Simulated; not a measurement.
Program: an electronic-structure code. Geometries: PBE0-D4/def2-TZVP. ΔE: electronic, gas phase. CCSD(T)/CBS adds triple-zeta CCSD(T) − MP2 to the extrapolated MP2 energy (def2 sets, frozen cores). Functionals use def2-TZVPP. B3LYP here is the variant with VWN-RPA as its local correlation; programs differ in this. Each species was taken in one conformer, which may not be the lowest.

`C=C[SiH2]CN` + `FCN[SiH2]Cl` → `NC[SiH2][SiH2]Cl` + `C=CNCF`  (formal exchange of groups at the Si–C bond)

Q: Is it downhill or uphill in electronic energy at CCSD(T)/CBS, and by how much? (Estimate.)

A: Computed: Uphill: ΔE = +92.4 kJ/mol.

Q: What do these levels give: PBE0-D4, r2SCAN, B3LYP, MP2/def2-TZVPP, SCS-MP2/def2-TZVPP, CCSD/CBS(def2)? (Estimate.)

A: The calculation gave: PBE0-D4 70.6, r2SCAN 78.8, B3LYP 83.4, MP2/def2-TZVPP 98.3, SCS-MP2/def2-TZVPP 99.9, CCSD/CBS(def2) 94.2 kJ/mol.

Largest T1 diagnostic among the species: 0.012.

From PBE to PBE0 (25 % exact exchange), in def2-TZVPP and without D4, ΔE moves by +6.3 kJ/mol. In def2-TZVPP, CCSD(T) changes the Hartree–Fock value by −9.8 kJ/mol (the triples alone add −1.8 kJ/mol) and MP2 changes it by −3.3 kJ/mol.

Wall times of runs on species here (10 to 14 atoms): PBE0-D4/def2-TZVPP single point (4 runs), 1.9 to 5.5 s each; CCSD(T)/def2-TZVPP single point (4 runs), 1.9 to 6.9 min each. They ran on 4 threads of various Arm Neoverse and Intel Xeon processors (where recorded). Some hosts were shared, and the program was a development build.
